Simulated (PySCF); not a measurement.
A calculated (HSE06, PySCF 2.14, cc-pVDZ-X2C, scalar relativity by spin-free X2C-1e) atom or ion has these occupied shells.

```tsv
shell	electrons	orbital energy (eV)	rms radius, mean of both spins (bohr)
1s α	1	-112573.5	0.0155
1s β	1	-112573.5	0.0155
2s α	1	-20998.5	0.0629
2s β	1	-20998.5	0.0629
2p α	3	-17659.6	0.0591
2p β	3	-17659.6	0.0591
3s α	1	-5303.8	0.160
3s β	1	-5303.6	0.160
3p α	3	-4365.7	0.165
3p β	3	-4365.5	0.165
3d α	5	-3474.3	0.152
3d β	5	-3474.2	0.152
4s α	1	-1352.7	0.346
4s β	1	-1352.5	0.346
4p α	3	-1042.6	0.372
4p β	3	-1042.5	0.372
4d α	5	-706.68	0.390
4d β	5	-706.55	0.390
4f α	7	-356.63	0.392
4f β	7	-356.40	0.392
5s α	1	-301.19	0.724
5s β	1	-300.52	0.724
5p α	3	-204.94	0.812
5p β	3	-204.02	0.812
5d α	5	-96.684	0.968
5d β	5	-95.354	0.968
6s α	1	-48.157	1.61
6s β	1	-46.809	1.61
6p α	3	-24.330	1.98
6p β	3	-23.026	1.98
7s α	1	-4.487	4.46
5f α	2	-4.202	1.78
7s β	1	-4.023	4.46
6d α	1	-3.351	3.53
```

Q: Name the element and its charge.

A: Pa (protactinium, neutral), in [Rn] 5f2 6d1 7s2, one real determinant.
